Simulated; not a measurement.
Species: Cm3+. Configuration: [Rn] 5f7. Method: Dirac Kohn-Sham, BLYP, spin-unpolarised, spherical densities, point nucleus; open shells are shared between the two j in proportion to 2j + 1; computed with a radial shooting solver on a logarithmic mesh with Libxc functionals.

Unscreened Slater integrals over Kohn-Sham orbitals (eV). Large and small components are both included.

F0(5f7/2,5f7/2): 20.311
F2(5f7/2,5f7/2): 10.022
F4(5f7/2,5f7/2): 6.5135
F6(5f7/2,5f7/2): 4.7703
F0(5f7/2,5f5/2): 20.579
F2(5f7/2,5f5/2): 10.161
F4(5f7/2,5f5/2): 6.6080
G2(5f7/2,5f5/2): 10.148
G4(5f7/2,5f5/2): 6.6008
G6(5f7/2,5f5/2): 4.8362
F0(5f7/2,6p3/2): 16.069
F2(5f7/2,6p3/2): 7.0650
G2(5f7/2,6p3/2): 4.6180
G4(5f7/2,6p3/2): 3.4125
F0(5f7/2,6p1/2): 17.785
G4(5f7/2,6p1/2): 4.5514
F0(5f5/2,5f5/2): 20.858
F2(5f5/2,5f5/2): 10.314
F4(5f5/2,5f5/2): 6.7132
F0(5f5/2,6p3/2): 16.186
F2(5f5/2,6p3/2): 7.0068
G2(5f5/2,6p3/2): 4.4387
G4(5f5/2,6p3/2): 3.3016
F0(5f5/2,6p1/2): 17.947
G2(5f5/2,6p1/2): 6.1581
F0(6p3/2,6p3/2): 14.220
F2(6p3/2,6p3/2): 7.7939
F0(6p3/2,6p1/2): 15.168
G2(6p3/2,6p1/2): 7.7316
F0(6p1/2,6p1/2): 16.438

The calculation behind this took 0.28 s of wall time on one thread (processor not recorded).
